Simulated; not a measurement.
Input:

Input:
```yaml
crystal:
  periodic: [false, false, false]
  atoms:
    - {symbol: C, position_ang: [-2.27486008, -0.51736437, -1.03478591]}
    - {symbol: C, position_ang: [-1.64988732, 0.21539019, 0.16517997]}
    - {symbol: C, position_ang: [-0.34875673, -0.35784894, 0.59890388]}
    - {symbol: C, position_ang: [0.93184616, 0.37681533, 0.44359211]}
    - {symbol: C, position_ang: [1.35612331, 0.52540917, -1.02466243]}
    - {symbol: O, position_ang: [1.92803086, -0.32468170, 1.19068545]}
    - {symbol: H, position_ang: [-2.43113331, -1.57270680, -0.80410268]}
    - {symbol: H, position_ang: [-3.24118476, -0.08177839, -1.29837853]}
    - {symbol: H, position_ang: [-1.62453084, -0.46209101, -1.90931701]}
    - {symbol: H, position_ang: [-2.36666892, 0.17968772, 0.99588294]}
    - {symbol: H, position_ang: [-1.52729365, 1.27438447, -0.08216508]}
    - {symbol: H, position_ang: [-0.29817783, -1.37757272, 0.96022045]}
    - {symbol: H, position_ang: [0.80928359, 1.39243189, 0.85813628]}
    - {symbol: H, position_ang: [2.28373772, 1.10090834, -1.10074810]}
    - {symbol: H, position_ang: [0.59173285, 1.05150471, -1.59898499]}
    - {symbol: H, position_ang: [1.51362120, -0.45833453, -1.46863825]}
    - {symbol: H, position_ang: [2.77957512, 0.09661156, 1.03324575]}
basis:
  gaussian:
    orbitals: def2-SVP
hamiltonian:
  xc: {name: PBE0}
magnetization: {spin_polarized: true, initial_magnetization: 1}
```

Problem. What final total energy does it print?

Solution. -271.79383 Eh (PBE0/def2-SVP). The basis has 139 functions.

It need not be the lowest isomer of its formula.
